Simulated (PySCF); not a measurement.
# Computed vibrations of Tl(NC)3

Tl(NC)3 (singlet). PySCF 2.14.0, RKS PBE, Tl def2-SVP with ECP60, N def2-SVP, C def2-SVP; non-relativistic Hamiltonian with scalar-relativistic core potentials where named; density fitting; no spin-orbit coupling. Central differences of gradients.

```xyz
7

Tl    0.0000    0.0000    0.0000
N     2.1370    0.0000    0.0000
C     3.3320    0.0000    0.0000
N    -1.0685    1.8507    0.0000
C    -1.6660    2.8856    0.0000
N    -1.0685   -1.8507    0.0000
C    -1.6660   -2.8856    0.0000
```

Run from Python with OMP_NUM_THREADS=2. Where DIIS fails, smearing, a level shift and second-order steps follow.
It took 97 s on 2 threads of Arm Neoverse V1, with other jobs on the host.

Q: What are the harmonic wavenumbers and infrared intensities?

A: Modes are labelled in D3h; negative numbers are unstable modes, those under 60 cm⁻¹ near the noise; a finer grid moves soft modes by up to 10 cm⁻¹.
```
cm⁻¹  km/mol  symmetry
  49     7.5        e'
  49     7.5        e'
  51    11.6      a2''
 124     0.0       e''
 124     0.0       e''
 128     0.0       a2'
 170    17.4        e'
 170    17.4        e'
 172     9.5      a2''
 316     0.0       a1'
 381    43.4        e'
 381    43.4        e'
2075   348.0        e'
2075   348.0        e'
2076     0.0       a1'
```

Q: Is this a minimum?

A: Yes, within the noise of the softest modes. Ideal gas at 298.15 K and 1 bar: S = 429.8 J/(mol K), Cp = 125.5 J/(mol K), H − H(0 K) = 29.5 kJ/mol (rigid rotor, harmonic modes, spin degeneracy alone; the modes under 60 cm⁻¹ make these uncertain).
